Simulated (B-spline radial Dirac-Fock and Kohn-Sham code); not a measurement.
# Magnetic form factor of the 5f shell of Fm¹³⁺

System: Fm¹³⁺ in the configuration [Xe] 4f14 5d10 5f5 6s2 6p2.

Input file task.json (cfg lists n, l and occupation; rrms is the nuclear radius in fm):

```json
{"items": [{
  "Z": 100,
  "q": 13,
  "cfg": [[1, 0, 2], [2, 0, 2], [2, 1, 6], [3, 0, 2], [3, 1, 6], [3, 2, 10], [4, 0, 2], [4, 1, 6], [4, 2, 10], [4, 3, 14], [5, 0, 2], [5, 1, 6], [5, 2, 10], [5, 3, 5], [6, 0, 2], [6, 1, 2]],
  "A": 257,
  "rrms": 5.8852,
  "do": ["scatter"],
  "s": [0.0, 0.05, 0.1, 0.15, 0.2, 0.25, 0.3, 0.35, 0.4, 0.45, 0.5, 0.6, 0.7, 0.8, 0.9, 1.0, 1.1, 1.2, 1.4, 1.6, 1.8, 2.0, 2.5, 3.0, 3.5, 4.0, 5.0, 6.0],
  "pz": [0, 0.1, 0.14, 0.19, 0.27, 0.37, 0.52, 0.72, 1.0, 1.4, 1.9, 2.7, 3.7, 5.2, 7.2, 10.0, 14.0, 19.0, 27.0, 37.0, 52.0],
  "hv_scatter": [1000, 5000, 8047.8, 17479.3, 20000, 30000, 100000, 200000]
}]}
```

Launch: `python xray_run.py task.json out`

These are calculated numbers from a radial atomic solver; the model is configuration-average Dirac-Fock orbitals. ⟨j_K⟩ is the integral of the 5f radial density with the spherical Bessel function j_K(4πsr), s = sin θ/λ.

```csv
s (Å⁻¹),⟨j0⟩,⟨j2⟩,⟨j4⟩,⟨j6⟩
0,1.0000,0.0000,0.0000,0.0000
0.05,0.9843,0.0063,0.0000,0.0000
0.1,0.9386,0.0242,0.0002,0.0000
0.15,0.8668,0.0518,0.0011,0.0000
0.2,0.7747,0.0856,0.0032,0.0001
0.25,0.6692,0.1220,0.0073,0.0003
0.3,0.5578,0.1572,0.0136,0.0007
0.35,0.4473,0.1879,0.0225,0.0016
0.4,0.3433,0.2117,0.0337,0.0031
0.45,0.2502,0.2271,0.0466,0.0055
0.5,0.1706,0.2337,0.0606,0.0088
0.6,0.0555,0.2225,0.0882,0.0185
0.7,-0.0057,0.1879,0.1100,0.0315
0.8,-0.0268,0.1425,0.1218,0.0459
0.9,-0.0238,0.0971,0.1230,0.0594
1,-0.0094,0.0583,0.1150,0.0700
1.1,0.0074,0.0292,0.1007,0.0765
1.2,0.0218,0.0098,0.0832,0.0786
1.4,0.0373,-0.0058,0.0481,0.0719
1.6,0.0371,-0.0033,0.0214,0.0563
```

Radial moments of the shell: ⟨r²⟩ = 0.8572, ⟨r⁴⟩ = 1.135, ⟨r⁶⟩ = 2.147 in powers of bohr.
